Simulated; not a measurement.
Reaction (ligand exchange at the Al–O bond): `CC(O)[O][AlH2]` + `O[SiH2][AlH2]` → `[AlH2][O][SiH2][AlH2]` + `CC(O)O`

Program: an electronic-structure code. Geometries: PBE0-D4/def2-TZVP. ΔE: electronic, gas phase. CCSD(T)/CBS adds triple-zeta CCSD(T) − MP2 to the extrapolated MP2 energy (def2 sets, frozen cores). DFT in def2-TZVPP. Each species was taken in one conformer, which may not be the lowest.

CCSD(T)/CBS gives -0.28 eV.

Task: Another level gave -0.27 eV. Which?
A. HF/def2-TZVPP
B. revPBE-D4/def2-TZVPP
C. BHLYP-D4/def2-TZVPP
D. RPA@PBE/def2-TZVPP

Result: D. RPA@PBE/def2-TZVPP -0.27, revPBE-D4 -0.23, BHLYP-D4 -0.31, HF/def2-TZVPP -0.37 eV.

Largest T1 diagnostic among the species: 0.013.

In def2-TZVPP, CCSD(T) changes the Hartree–Fock value by +0.09 eV (the triples alone add +0.02 eV) and MP2 changes it by +0.09 eV. Leaving LDA and LC-ωPBE aside and taking each functional with its dispersion term where it has one, the values spread over 0.09 eV, from BHLYP-D4 to revPBE-D4. LDA lies +0.03 eV from PBE without D4.

CCSD(T)/CBS has its own doubt, a few kJ/mol and more with outer-core shells, so smaller differences from it don't rank the levels.

Wall times of runs on species here (8 to 12 atoms): revPBE-D4/def2-TZVPP single point (4 runs), 2.3 to 3.1 s each; PBE0-D4/def2-TZVP vibrational analysis (4 runs), 1.9 to 3.6 min each. They ran on 2 to 4 threads of various AMD EPYC and Arm Neoverse processors. The hosts were shared with other jobs. The program was a development build.
